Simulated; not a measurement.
Computed with an electronic-structure code on PBE0-D4/def2-TZVP structures; ΔE is electronic, products minus reactants. CCSD(T)/CBS adds triple-zeta CCSD(T) − MP2 to the extrapolated MP2 energy (def2 sets, frozen cores). This one scheme is used for every species. Functionals use def2-TZVPP. B3LYP here is the variant with VWN-RPA as its local correlation; programs differ in this. For Ge outer-core shells are correlated without core-valence functions, which leaves a few kJ/mol of doubt a bond. Scalar relativity is left out up to krypton. One conformer a species, not always the lowest.

Reaction (hydrogenolysis of the Si–Ge bond): `[CH3][GeH2][SiH2]N` + H₂ → `N[SiH3]` + `[CH3][GeH3]`

Q: Is it downhill or uphill in electronic energy at CCSD(T)/CBS, and by how much? (Best estimate.)

A: the program gave: Downhill: ΔE = -9.4 kJ/mol.

Q: What do these levels give: r2SCAN-D4, PBE0-D4, B3LYP-D4, r2SCANh-D4, BHLYP-D4, revPBE, BLYP, B3LYP, r2SCANh, CAM-B3LYP, RPA@PBE/def2-TZVPP, SCS-MP2/def2-QZVPP? (Best estimate.)

A: the program gave: r2SCAN-D4 -5.1, PBE0-D4 -4.6, B3LYP-D4 -9.4, r2SCANh-D4 -6.9, BHLYP-D4 -17.1, revPBE -7.1, BLYP -17.1, B3LYP -21.0, r2SCANh -9.4, CAM-B3LYP -25.4, RPA@PBE/def2-TZVPP -16.5, SCS-MP2/def2-QZVPP -16.7 kJ/mol.

Largest T1 diagnostic among the species: 0.011.

At CCSD(T), def2-SVP lies −19.0 kJ/mol from the extrapolated value and def2-TZVPP −4.0 kJ/mol. From PBE to PBE0 (25 % exact exchange), in def2-TZVPP and without D4, ΔE moves by −6.4 kJ/mol. The D4 term adds +11.6 kJ/mol with B3LYP and +6.8 kJ/mol with PBE0; it sums over pairs of atoms, weighted by their polarisabilities, and B3LYP, whose exchange is more repulsive, gets the larger term.

Wall times of runs on species here (2 to 13 atoms): CCSD(T)/def2-SVP single point (4 runs), 0.1 to 8 s each; B3LYP-D4/def2-TZVPP single point (4 runs), 0.1 to 6.5 s each; CCSD(T)/def2-TZVPP single point (4 runs), 0.1 s to 3 min each; PBE0-D4/def2-TZVP vibrational analysis (4 runs), 0.15 s to 3.4 min each. They ran on 2 to 4 threads of Arm Neoverse V2 or Intel Xeon Platinum 8259CL (where recorded). Some hosts were shared with other jobs. The program was a development build.
